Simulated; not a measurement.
The numbers below are computed, except where a source is named.
All-electron atom: neutral xenon in [Kr] 4d10 5p6 6s2 (not the ground configuration).

Level of theory: scalar-relativistic Kohn-Sham, r2SCAN, spin-polarised, spherical densities, finite nucleus; meta-GGA in the generalised Kohn-Sham scheme; Fermi nuclear charge, rms radius 4.7859 fm (a radial shooting solver on a logarithmic mesh with Libxc functionals).

Energy parts (Ry):
| part | energy |
|---|---|
| total | -14892.59744 |
| kinetic | 15660.84047 |
| electron-nucleus | -35997.75408 |
| Hartree | 5817.46859 |
| exchange-correlation | -373.15243 |

Orbitals (lengths in bohr, moments of r in powers of bohr):
| orbital | occ. | eigenvalue (Ry) | <r> | <1/r> |
|---|---|---|---|---|
| 1s | 2 | -2531.592 | 0.02666 | 58.10 |
| 2s | 2 | -396.0697 | 0.1146 | 13.35 |
| 2p | 6 | -355.2554 | 0.1003 | 12.73 |
| 3s | 2 | -82.26189 | 0.3057 | 4.807 |
| 3p | 6 | -68.99594 | 0.3039 | 4.561 |
| 3d | 10 | -49.35260 | 0.2809 | 4.311 |
| 4s | 2 | -15.78203 | 0.7171 | 1.945 |
| 4p | 6 | -11.55616 | 0.7643 | 1.788 |
| 4d | 10 | -5.36594 | 0.8719 | 1.518 |
| 5p | 6 | -1.23688 | 2.102 | 0.6149 |
| 6s | 2 | -0.23041 | 5.108 | 0.2447 |

The highest occupied level is 6s at -3.135 eV. The electron density at the nucleus is 2.803e+05 e/bohr^3 (large components only).

Time and hardware: the calculation behind this took 0.29 s on one thread (processor not recorded).
